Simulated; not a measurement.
Results of a calculation; reference values are marked as such.
All-electron atom: the neptunium ion Np90+ in [He] 2s1.

Code: a radial shooting solver on a logarithmic mesh with Libxc functionals. Model: Dirac Kohn-Sham, BLYP, spin-unpolarised, spherical densities, finite nucleus; Fermi nuclear charge, rms radius 5.7436 fm.

Energy parts (eV):
total: -302825.08
kinetic: 411525.00
electron-nucleus: -717554.37
Hartree: 5506.67
exchange-correlation: -2302.38

Orbitals (lengths in bohr, moments of r in powers of bohr; <r^-3> diverges for s and p1/2):
orbital  occ.  eigenvalue (eV)      <r>  <r^-3>  <1/r>
1s1/2       2        -132163.5  0.01338       -  125.3
2s1/2       1        -33598.24  0.05343       -  33.17

The highest occupied level is 2s1/2 at -33598 eV. The electron density at the nucleus is 5.923e+06 e/bohr^3. For comparison, the ionisation energy in NIST's Atomic Spectra Database is 33722 eV (theoretical). In exact Kohn-Sham theory the highest level is minus the ionisation energy; the functional's error, spin-orbit coupling or QED terms that a run lacks, the filling of open shells and the uncertainty of a tabulated value can all part the two. Summed over all electrons, <r^2> = 0.003945 bohr^2, which gives a Langevin (diamagnetic) susceptibility term of -0.00312 x 10^-6 cm^3/mol.

Beside tabulated values, note that spin-unpolarised runs miss the spin-polarisation part of the exchange energy of open shells.

The calculation behind this took 0.02 s of wall time on one thread (processor not recorded).
